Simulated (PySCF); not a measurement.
Constitutional and geometric isomers with formula C2H4N2. Isolated molecules, 0 K electronic values unless said otherwise. One relaxed conformer stands for each flexible species; it need not be the lowest. Strings in code marks are SMILES.

The HOMO from two functionals at the same geometries (r2SCAN-D4/def2-TZVP), both in PySCF: PBE-D3(BJ)/def2-TZVP and r2SCAN-D4/def2-TZVP. 

```csv
species,PBE-D3(BJ)/def2-TZVP (eV),r2SCAN-D4/def2-TZVP (eV)
`N(=C\N=C)/[H]` (C–N–C–N torsion 52°),-6.37,-6.66
`CN=C=N`,-6.33,-6.61
`C(#N)NC`,-6.17,-6.44
`N=C=CN`,-4.61,-4.81
`[H]/N=C/C=N/[H]` (N–C–C–N torsion 180°),-6.46,-6.78
`NC#CN`,-4.74,-4.95
```

Over these rows, drawn at random from the members with no instability flagged (it was tested for open shells, ions and some series alone), PBE minus r2SCAN-D4: mean +0.26 eV, from +0.20 eV to +0.32 eV.
